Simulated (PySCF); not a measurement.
# Working out the ionisation energy of At⁺

At⁺ [Xe] 4f14 5d10 6s2 6p4 (3P) → At²⁺ [Xe] 4f14 5d10 6s2 6p3 (4S). All numbers are calculated (PySCF 2.14, a scalar-relativistic core potential, in aug-cc-pVQZ-PP with ECP60MDF). Frozen: 5s2 5p6 5d10. Energies in hartree (1 hartree = 27.21139 eV):

```json
{"part": "UHF", "At⁺ (lower)": "-261.031549", "At²⁺ (upper)": "-260.420016"}
{"part": "CCSD correlation", "At⁺ (lower)": "-0.100069", "At²⁺ (upper)": "-0.068429"}
{"part": "(T)", "At⁺ (lower)": "-0.002801", "At²⁺ (upper)": "-0.001660"}
```

Q: What does Hartree-Fock give?

A: (-260.420016) − (-261.031549) = 0.611533 hartree = 16.641 eV.

Q: What do CCSD and CCSD(T) give?

A: The CCSD correlation energies differ by 0.031640 hartree = 0.861 eV and the triples by 0.001141 hartree = 0.031 eV, so CCSD gives 17.502 eV and CCSD(T) 17.533 eV.

Reference: 17.88 ± 0.02 eV (semi-empirical (NIST evaluation); NIST Atomic Spectra Database, ionization energies), between the lowest levels; spin-orbit coupling is absent from the calculation.

What remains against the reference includes basis incompleteness, the frozen core and higher excitations.
